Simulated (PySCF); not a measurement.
A structure optimised at PBE-D3(BJ)/def2-SVP, used in a PySCF frequency run:

```
C
F 1 1.3410
F 1 1.3410 2 107.92
O 1 1.4669 2 110.52 3 -120.95
C 4 1.3969 1 85.32 2 -120.31
C 5 1.3486 4 100.02 1 0.00
H 6 1.0925 5 139.10 4 180.00
H 5 1.0990 6 139.99 7 0.00
```

Q: Write its SMILES, formula and point group.

A: FC1(F)C=CO1, C3H2F2O, Cs

Q: What are its rotational constants (standard atomic weights)?

A: 6.3072, 3.6711, 3.4405 GHz
